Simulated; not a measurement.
Reaction (redistribution): `C[SiH2][CH2][GaH][SiH3]` + `[OH][SbH2]` → `C[SiH2][CH2][GaH2]` + `[SiH3][O][SbH2]`

Isolated molecules relaxed with PBE0-D4/def2-TZVP; ΔE leaves out vibrations. CCSD(T)/CBS is the MP2 limit (def2-TZVPP, def2-QZVPP) plus CCSD(T) − MP2 in def2-TZVPP, frozen cores. DFT in def2-TZVPP. B3LYP here is the variant with VWN-RPA as its local correlation; programs differ in this. HSE06 is defined as in plane-wave codes. Elements past krypton have def2 core potentials. For Ga, Sb outer-core shells are correlated without core-valence functions, which leaves a few kJ/mol of doubt a bond. Scalar relativity is left out up to krypton. Each species was taken in one conformer, which may not be the lowest.

CCSD(T)/CBS gives -77.1 kJ/mol.

Task: Another level gave -81.1 kJ/mol. Which?
A. B3LYP/def2-TZVPP
B. r2SCAN-D4/def2-TZVPP
C. HSE06/def2-TZVPP
D. revPBE-D4/def2-TZVPP

Result: A. B3LYP -81.1, revPBE-D4 -53.9, HSE06 -64.7, r2SCAN-D4 -72.1 kJ/mol.

Largest T1 diagnostic among the species: 0.014.

From r2SCAN to r2SCAN0 (25 % exact exchange), in def2-TZVPP and without D4, ΔE moves by −4.0 kJ/mol. In def2-TZVPP, CCSD(T) changes the Hartree–Fock value by +33.0 kJ/mol (the triples alone add +4.2 kJ/mol) and MP2 changes it by +26.1 kJ/mol. The D4 term adds +4.5 kJ/mol with B3LYP and +3.0 kJ/mol with PBE0; it sums over pairs of atoms, weighted by their polarisabilities, and B3LYP, whose exchange is more repulsive, gets the larger term.

CCSD(T)/CBS has its own doubt, a few kJ/mol and more with outer-core shells, so smaller differences from it don't rank the levels.

Wall-clock times of runs on species here (5 to 16 atoms): revPBE-D4/def2-TZVPP single point (4 runs), 1 to 10 s each on 2 to 4 threads, plus one NVIDIA H100 GPU for one of the runs; PBE0-D4/def2-TZVP vibrational analysis (4 runs), 27 s to 3.8 min each on 2 to 4 threads, plus one NVIDIA H100 GPU for one of the runs. They ran on various AMD EPYC and Arm Neoverse processors. The hosts and some GPUs were shared, so the times are rough. The program was a development build.
